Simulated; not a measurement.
Reactions of AlFH₄OSi, SMILES `[F][AlH][O][SiH3]`.

Gas-phase electronic energies from the program, PBE0-D4/def2-TZVP geometries. CBS: MP2 limit from def2 TZ/QZ plus the TZ coupled-cluster correction, frozen cores. This one scheme is used for every species, atoms too. Functionals use def2-TZVPP. Open shells (•) are unrestricted, without spin–orbit coupling. Spin–orbit coupling would lower the free atoms: a little for F. For Br, Ge, Se outer-core shells are correlated without core-valence functions, so the limit isn't a true one: a few kJ/mol of doubt a bond, and 10 to 20 or more in all where bonds break to atoms. Scalar relativity is left out up to krypton. Each species was taken in one conformer, which may not be the lowest.

```
                                                                                      reaction  ωB97X-V (kcal/mol)
                 `[F][AlH][O][SiH3]` + `C=C([SiH3])OC` → `C=C([SiH3])[O][AlH][F]` + `CO[SiH3]`                11.9
                                                  `[F][AlH][O][SiH3]` → `[AlH][O][SiH3]`• + F•               159.8
                   `[F][AlH][O][SiH3]` + `C[S][Zn][Br]` → `[SiH3][O][AlH][Br]` + `C[S][Zn][F]`                23.6
                                      `[F][AlH][O][SiH3]` + `C=N` → `N=[CH][AlH][F]` + silanol                41.8
                               `[F][AlH][O][SiH3]` + silanol → `[SiH3][O][AlH][O][SiH3]` + H–F                 6.4
`[F][AlH][O][SiH3]` + `C=[CH][Ge]([F])([F])[F]` → `[F][Ge]([F])([F])[SiH3]` + `C=C[O][AlH][F]`                35.0
                                            `[F][AlH][O][SiH3]` + H₂ → `[AlH2][O][SiH3]` + H–F                40.9
                        `[F][AlH][O][SiH3]` + `FC[SiH3]` → `[F][Al]([F])[O][SiH3]` + `C[SiH3]`               -66.3
                                   `[F][AlH][O][SiH3]` + `N=C=O` → `O=C=[N][AlH][F]` + silanol                 4.2
                                        `[F][AlH][O][SiH3]` + H₂Se → `[F][AlH][SeH]` + silanol                10.6
```

(1) Give the CCSD(T)/CBS values in the same order. (Best estimate.)

Largest T1 diagnostic: 0.018, for `N=C=O`.

## Answers

(1) The calculation gave: 12.5, 163.0, 24.5, 42.4, 5.3, 38.2, 41.3, -70.4, 4.5, 10.0 kcal/mol.

Wall times of runs on species here (2 to 13 atoms): PBE0-D4/def2-TZVPP single point (25 runs), 0.05 to 4.9 s each on 2 to 4 threads; wB97X-V/def2-TZVPP single point (25 runs), 0.15 to 14 s each on 2 to 4 threads; CCSD(T)/def2-TZVPP single point (23 runs), 0.1 s to 5.6 min each on 2 to 4 threads, plus one NVIDIA H100 GPU for 4 of the runs; PBE0-D4/def2-TZVP relaxation (25 runs), 0.15 s to 3 min each on 2 to 4 threads; PBE0-D4/def2-TZVP vibrational analysis (23 runs), 0.15 s to 3 min each on 2 to 4 threads. They ran on various AMD EPYC, Arm Neoverse and Intel Xeon processors (where recorded). Some hosts and some GPUs were shared with other jobs. The program was a development build.
